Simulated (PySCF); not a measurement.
## Removing the step error of a finite difference

System: BeCl2 (SMILES [Cl][Be][Cl]), singlet, at a GFN2-xTB geometry (such geometries of metal compounds can be far from the true shape). Level: B3LYP/6-31G*, polarisability (PySCF). Sums are taken with unrounded values, so a last digit can differ.

Second differences of the energy in a field along z gave a polarisability along z of 46.470 bohr³ at step 0.005 and 46.573 bohr³ at step 0.02 (atomic units).

Task: Extrapolate to zero step.

Result: The leading error of a symmetric difference goes as h², so A(h) = A0 + c h². Then c = (46.573 - (46.470))/(0.02² - 0.005²) = 275 (atomic units) and A0 = 46.470 - c × 0.005² = 46.463 bohr³. The analytic value from the same program and level is 46.463 bohr³: the smaller step missed it by 0.007, the extrapolation by 0.000.
